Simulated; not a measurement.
Results of a calculation; reference values are marked as such.
Question: Code: a radial shooting solver on a logarithmic mesh with Libxc functionals. Model: Dirac Kohn-Sham, PBE, spin-unpolarised, spherical densities, finite nucleus; open shells fill j = l - 1/2 first; Fermi nuclear charge, rms radius of each element as measured or else 0.836 A^(1/3) + 0.57 fm. Each species is in its NIST ground configuration. Rank Es2+, Pu2+, Md2+, Np2+, Ac2+, Cm2+, No2+, Th2+, Fm2+, U2+, Bk2+, Pa2+, Am2+, Lr2+, Cf2+ by Delta-SCF ionisation energy (eV), largest first.

Answer: No2+ 27.292, Md2+ 26.587, Fm2+ 25.850, Es2+ 25.078, Cf2+ 24.270, Bk2+ 23.422, Cm2+ 22.530, Lr2+ 21.827, Pu2+ 21.721, Am2+ 21.591, Np2+ 20.634, U2+ 19.476, Pa2+ 18.199, Th2+ 17.842, Ac2+ 17.490.

Timing: 30 timed runs behind this took 0.21 to 0.27 s of wall time each (median 0.25 s), on one thread (processor not recorded).
